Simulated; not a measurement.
Cost and result for the atomization energy of C₃H₇ClSi, SMILES `C[Si@H]1C[C@H]1Cl` (12 atoms, 12 bonds).

Z-matrix (Å, degrees):
```
C
Si 1 1.855
H 1 1.092 2 109.4
H 1 1.092 2 110.7 3 -119.3
H 1 1.092 2 111.3 3 120.1
C 2 1.851 1 119.7 3 -33.5
C 2 1.854 1 119.3 3 23.4
H 2 1.481 1 116.4 3 172.7
H 6 1.086 2 116.8 1 -2.0
H 6 1.086 2 123.1 1 -149.4
Cl 7 1.766 2 121.8 1 2.1
H 7 1.084 2 120.7 1 148.6
```

The species carries charge 0 and has multiplicity 1. All single points use the PBE0-D4/def2-TZVP geometry. Program: an electronic-structure code. All runs use 4 threads of an Arm Neoverse V1 on a shared host. Times are those of one run each, without the atoms' runs, and a repeat can differ threefold. Electronic energies, without spin–orbit coupling; frozen cores. CCSD(T)/CBS adds CCSD(T) − MP2 in def2-TZVPP to the MP2 limit, and its time is that of the two runs behind it. T1 = 0.010. B3LYP takes the VWN-RPA correlation (the form of Gaussian; ORCA's B3LYP/G).

CCSD(T)/CBS is a level of theory with its own doubt, some kJ/mol a heavy atom from the limit and from the frozen cores, so smaller differences don't rank the functionals.

```json
{"level": "PBE-D4/def2-TZVPP (with forces)", "functions": "275", "wall time": "3.6 s"}
{"level": "PBE0-D4/def2-TZVPP", "functions": "275", "wall time": "3.8 s"}
{"level": "r2SCAN-D4/def2-TZVPP (with forces)", "functions": "275", "wall time": "6 s"}
{"level": "B3LYP-D4/def2-TZVPP (with forces)", "functions": "275", "wall time": "6.5 s"}
{"level": "B2PLYP/def2-TZVPP", "functions": "275", "wall time": "7 s"}
{"level": "ωB97X-V/def2-TZVPP", "functions": "275", "wall time": "9.5 s"}
{"level": "ωB97M-V/def2-TZVPP (with forces)", "functions": "275", "wall time": "14 s"}
{"level": "MP2/def2-QZVPP", "functions": "521", "wall time": "36 s"}
{"level": "CCSD(T)/def2-TZVPP", "functions": "275", "wall time": "3.3 min"}
{"level": "CCSD(T)/CBS(def2)", "functions": "–", "wall time": "3.9 min"}
```

Question: What atomization energy does each give, and how far from CCSD(T)/CBS? (An estimate is asked.)

Answer: the program gave:
```csv
level,atomization (kJ/mol),difference from CCSD(T)/CBS,per bond
PBE-D4/def2-TZVPP (with forces),4472.7,88.6,7.4
PBE0-D4/def2-TZVPP,4420.7,36.6,3.1
r2SCAN-D4/def2-TZVPP (with forces),4409.9,25.8,2.2
B3LYP-D4/def2-TZVPP (with forces),4376.8,-7.3,-0.6
B2PLYP/def2-TZVPP,4330.8,-53.3,-4.4
ωB97X-V/def2-TZVPP,4405.3,21.2,1.8
ωB97M-V/def2-TZVPP (with forces),4406.7,22.6,1.9
MP2/def2-QZVPP,4400.0,15.9,1.3
CCSD(T)/def2-TZVPP,4274.7,-109.4,-9.1
CCSD(T)/CBS(def2),4384.1,0.0,0.0
```

In def2-TZVPP, CCSD(T) changes the Hartree–Fock value by +1026.5 kJ/mol (the triples alone add +63.7 kJ/mol) and MP2 changes it by +1087.3 kJ/mol; breaking electron pairs costs correlation energy, which Hartree–Fock lacks. The D4 term adds +44.6 kJ/mol with B3LYP and +23.4 kJ/mol with PBE0; it sums over pairs of atoms, weighted by their polarisabilities, and B3LYP, whose exchange is more repulsive, gets the larger term. From PBE to PBE0 (25 % exact exchange), in def2-TZVPP and without D4, the atomization energy moves by −47.8 kJ/mol: exact exchange takes away binding that semilocal exchange gives to molecules.
